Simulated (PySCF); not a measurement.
Geometry:
```tsv
atom	x (Å)	y (Å)	z (Å)
C1	4.492	1.530	0.015
C2	3.803	0.545	-0.180
Si3	2.761	-0.938	-0.451
O4	1.149	-0.530	-0.283
C5	0.601	0.214	0.712
C6	-0.704	0.188	0.995
C7	-1.721	-0.645	0.275
C8	-2.728	0.197	-0.453
C9	-4.041	0.201	-0.218
H10	5.104	2.399	0.184
H11	2.913	-1.438	-1.839
H12	3.151	-1.976	0.544
H13	1.296	0.862	1.263
H14	-1.052	0.850	1.792
H15	-1.195	-1.296	-0.442
H16	-2.246	-1.302	0.990
H17	-2.319	0.863	-1.222
H18	-4.485	-0.444	0.547
H19	-4.722	0.844	-0.782
```

Geometry: PBE0-D3(BJ)/def2-SVP; GIAO shifts from PySCF 2.14, gas phase, non-relativistic, averaged over equivalent atoms.

At PBE0/pcSseg-1 (210 basis functions, 67 s wall time on 1 thread of an Arm Neoverse N1, shared host):
```csv
atoms,δ (ppm)
C8,148.0
C5,145.2
C9,121.8
C6,116.8
C1,106.5
C2,84.1
C7,33.2
Si3,-44.2
O4,102.6
H13,6.54
H17,5.88
H18,5.33
H19,5.21
H11/H12,4.95
H14,4.61
H15/H16,2.95
H10,2.53
```

Scale: TMS for ¹³C (184.41 ppm), ²⁹Si (351.99 ppm), ¹H (31.27 ppm); ¹⁷O (334.56 ppm) against H2O (reference shieldings calculated alike).

Estimate the result of repeating the calculation with HF/pcSseg-1.

## Answers


```json
{"atoms": "C8", "δ at HF/pcSseg-1": "148.8", "change": "+0.8"}
{"atoms": "C5", "δ at HF/pcSseg-1": "144.5", "change": "-0.7"}
{"atoms": "C9", "δ at HF/pcSseg-1": "121.1", "change": "-0.7"}
{"atoms": "C6", "δ at HF/pcSseg-1": "117.7", "change": "+0.9"}
{"atoms": "C1", "δ at HF/pcSseg-1": "110.9", "change": "+4.4"}
{"atoms": "C2", "δ at HF/pcSseg-1": "83.1", "change": "-1.0"}
{"atoms": "C7", "δ at HF/pcSseg-1": "27.8", "change": "-5.4"}
{"atoms": "Si3", "δ at HF/pcSseg-1": "-47.8", "change": "-3.6"}
{"atoms": "O4", "δ at HF/pcSseg-1": "63.7", "change": "-38.9"}
{"atoms": "H13", "δ at HF/pcSseg-1": "6.41", "change": "-0.13"}
{"atoms": "H17", "δ at HF/pcSseg-1": "5.87", "change": "-0.01"}
{"atoms": "H18", "δ at HF/pcSseg-1": "5.30", "change": "-0.03"}
{"atoms": "H19", "δ at HF/pcSseg-1": "5.14", "change": "-0.07"}
{"atoms": "H11/H12", "δ at HF/pcSseg-1": "4.40", "change": "-0.55"}
{"atoms": "H14", "δ at HF/pcSseg-1": "4.58", "change": "-0.03"}
{"atoms": "H15/H16", "δ at HF/pcSseg-1": "2.80", "change": "-0.15"}
{"atoms": "H10", "δ at HF/pcSseg-1": "2.93", "change": "+0.40"}
```

δ = σ(ref) − σ, references computed at the same level: ¹³C (σref 190.85), ²⁹Si (σref 393.43), ¹H (σref 31.69) vs TMS; ¹⁷O (σref 333.31) against H2O.

The largest change is at O4 (oxygen bonded to C, Si). Cost: 210 basis functions, 36 s wall time on 1 thread of an Arm Neoverse N1, shared host. The order of the carbon signals is the same at both levels.

Experimental scales use liquid or dissolved standards, which lie at an offset from isolated H2O (liquid H2O: subtract about 36 ppm).
